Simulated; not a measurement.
# Molecular dynamics of ClH5SSn

input.yaml

```yaml
crystal:
  periodic: [false, false, false]
  atoms:
    - { symbol: Sn, position_ang: [0.069482, 0.245877, -0.03305] }
    - { symbol: H, position_ang: [1.086071, -0.443987, 1.48226] }
    - { symbol: H, position_ang: [1.353065, -0.148865, -1.085799] }
    - { symbol: Cl, position_ang: [-0.910417, 1.990954, -1.367124] }
    - { symbol: H, position_ang: [-1.288362, -0.713158, 0.32298] }
    - { symbol: S, position_ang: [0.415602, 2.035642, 2.011997] }
    - { symbol: H, position_ang: [1.556032, 2.4944, 1.452576] }
    - { symbol: H, position_ang: [0.962927, 0.57264, 2.01126] }
basis:
  gaussian: { orbitals: def2-SVP }
hamiltonian:
  xc: r2scanh
  dispersion: d4
md:
  timestep: 0.5
  n_steps: 143
  ensemble: nve
  temperature: 300.0
  initial_velocities: maxwell_boltzmann
  seed: 10772
```

Run as:

```bash
$ dft run input.yaml --threads 2 --pin off --max-ram 3072MiB --backend cpu --events-out ev --progress --plain --runs-dir out
```

It starts at the highest image of a converged band. Of that band: The profile has 2 maxima (images 1, 4) with wells between them (image 3): this band takes more than one step, which may be the mechanism or a detour left from its start path. Neighbouring images differ by up to 1.6 eV, so the band resolves the path poorly. A vibrational analysis at the climbing image gives one clearly imaginary mode, 1183i cm⁻¹: a first-order saddle point.

Output, in part (step lines, the closing report, with atoms numbered from 0):

```
md step     0: t =     0.00 fs  T =   300.0 K  F+E_penalty+E_count = -29262.68171749 eV  E_kin = 0.232668 eV  conserved = -29262.44904949 eV  (24 SCF iters)
md step     1: t =     0.50 fs  T =   296.4 K  F+E_penalty+E_count = -29262.67892874 eV  E_kin = 0.229903 eV  conserved = -29262.44902580 eV  (28 SCF iters)
md step     2: t =     1.00 fs  T =   286.2 K  F+E_penalty+E_count = -29262.67094027 eV  E_kin = 0.221981 eV  conserved = -29262.44895974 eV  (28 SCF iters)
md step     3: t =     1.50 fs  T =   270.7 K  F+E_penalty+E_count = -29262.65879317 eV  E_kin = 0.209932 eV  conserved = -29262.44886079 eV  (28 SCF iters)
md step     4: t =     2.00 fs  T =   251.8 K  F+E_penalty+E_count = -29262.64403694 eV  E_kin = 0.195289 eV  conserved = -29262.44874785 eV  (28 SCF iters)
md step     5: t =     2.50 fs  T =   231.8 K  F+E_penalty+E_count = -29262.62843889 eV  E_kin = 0.179796 eV  conserved = -29262.44864275 eV  (28 SCF iters)
md step     6: t =     3.00 fs  T =   212.9 K  F+E_penalty+E_count = -29262.61364502 eV  E_kin = 0.165082 eV  conserved = -29262.44856349 eV  (28 SCF iters)
md step     7: t =     3.50 fs  T =   196.5 K  F+E_penalty+E_count = -29262.60089804 eV  E_kin = 0.152380 eV  conserved = -29262.44851846 eV  (28 SCF iters)
[... lines left out ...]
Total energy: -29263.80924747 eV, -1075.4251541221 hartree
Atom 0 at     0.061162     0.071130    -0.132032 Å, force    -0.398617     0.983541    -1.607871 eV/Å
Atom 1 at    -0.195748    -0.127079     1.507594 Å, force    -0.020521    -0.087902     0.383732 eV/Å
Atom 2 at     1.653173     0.078747    -0.786874 Å, force    -0.117414     0.011494     0.411340 eV/Å
Atom 3 at    -0.868043     2.142477    -1.142985 Å, force     0.359976    -1.037979     0.537055 eV/Å
Atom 4 at    -0.851708    -1.086172    -0.984727 Å, force    -0.073995    -0.144890    -0.028688 eV/Å
Atom 5 at     0.412307     2.443602     2.137107 Å, force     1.055513     0.486417     0.116251 eV/Å
Atom 6 at     1.182481     3.573995     1.888105 Å, force    -0.419414    -0.923114     0.200214 eV/Å
Atom 7 at     1.475895     1.596894     2.354226 Å, force    -0.385528     0.712433    -0.012033 eV/Å
Dipole moment:     0.566213    -0.326118     0.470889 e Å
```

The steps, from the saved trajectory:

```tsv
time (fs)	T (K)	potential energy less start (eV)	conserved less start (meV/atom)
0	300	0.000	0.00
2	252	0.038	0.04
4	184	0.091	0.07
6	169	0.102	0.07
8	216	0.066	0.06
10	288	0.009	-0.03
12	270	0.024	0.06
14	370	-0.054	0.02
16	502	-0.157	-0.09
18	435	-0.104	0.04
20	432	-0.101	0.08
22	571	-0.210	-0.06
24	567	-0.207	-0.04
26	483	-0.142	0.07
28	492	-0.150	-0.06
30	383	-0.064	0.04
32	342	-0.032	0.10
34	478	-0.138	-0.03
36	531	-0.180	-0.07
38	486	-0.143	0.14
40	681	-0.296	-0.07
42	775	-0.368	-0.04
44	753	-0.351	0.07
46	831	-0.412	0.02
48	910	-0.473	-0.07
50	881	-0.449	0.12
52	1033	-0.569	-0.06
54	1097	-0.619	-0.05
56	1043	-0.576	0.09
58	1166	-0.671	0.06
60	1386	-0.843	-0.10
62	1402	-0.854	0.05
64	1478	-0.913	0.01
66	1588	-0.999	-0.05
68	1592	-1.001	0.05
70	1664	-1.058	0.03
```

The run went to its last step. The conserved energy stayed within 0.14 meV per atom of its start (net change -0.064 meV per atom), so the integration is sound. The kinetic energy rose, since the run started high on the potential surface and went downhill. It ends in pieces (ClH3Sn + H2S), so much of that is their flight and rotation, not heat. A run of 0.071 ps of so small a system gives no equilibrium averages. The orbitals stay closed-shell, which can raise the energy where a bond breaks towards radicals; this wasn't checked here.

Between its relaxed ends the band would form Sn1–S6, H2–H8 and break Sn1–H2, S6–H8. These pairs go: Sn1–S6 2.74 → 3.30 Å, H2–H8 1.15 → 2.55 Å, Sn1–H2 1.95 → 1.67 Å, S6–H8 1.56 → 1.38 Å. In the last frame they stand as before the step (other bonds may differ from the relaxed reactants and products). It ends as ClH3Sn + H2S. Pairs count as bonded within 1.25 times the sum of covalent radii (0.12 Å more for H–H).

Last frame:

```xyz
8
Properties=species:S:1:pos:R:3
Sn 0.061 0.071 -0.132
H -0.196 -0.127 1.508
H 1.653 0.079 -0.787
Cl -0.868 2.143 -1.143
H -0.852 -1.086 -0.985
S 0.412 2.444 2.137
H 1.183 3.574 1.888
H 1.476 1.597 2.354
```

The run took 8.7 min on 2 threads of Arm Neoverse V2, with other jobs on the host, peak memory 0.21 GiB.
